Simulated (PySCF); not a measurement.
Isomers of C2H10Si2. Isolated molecules, 0 K electronic values unless said otherwise. One relaxed conformer stands for each flexible species; it need not be the lowest. Strings in code marks are SMILES.

The HOMO from two functionals at the same geometries (TPSSh-D3(BJ)/def2-TZVP), both in PySCF: PBE-D3(BJ)/def2-TZVP and TPSSh-D3(BJ)/def2-TZVP. 

```csv
species,PBE-D3(BJ)/def2-TZVP (eV),TPSSh-D3(BJ)/def2-TZVP (eV)
`C[SiH2][SiH2]C` (C–Si–Si–C torsion 180°),-6.59,-7.18
`[SiH3][SiH](C)C`,-6.63,-7.22
`CC([SiH3])[SiH3]`,-7.09,-7.66
`[SiH3][SiH2]CC` (C–C–Si–Si torsion 60°),-6.84,-7.41
`C[SiH2]C[SiH3]` (C–Si–C–Si torsion 59°),-7.32,-7.95
`C([SiH3])C[SiH3]` (Si–C–C–Si torsion 180°),-6.83,-7.38
```

Over these rows, drawn at random from the members with no instability flagged (it was tested for open shells, ions and some series alone), PBE minus TPSSh-D3(BJ): mean +0.58 eV, from +0.55 eV to +0.63 eV.
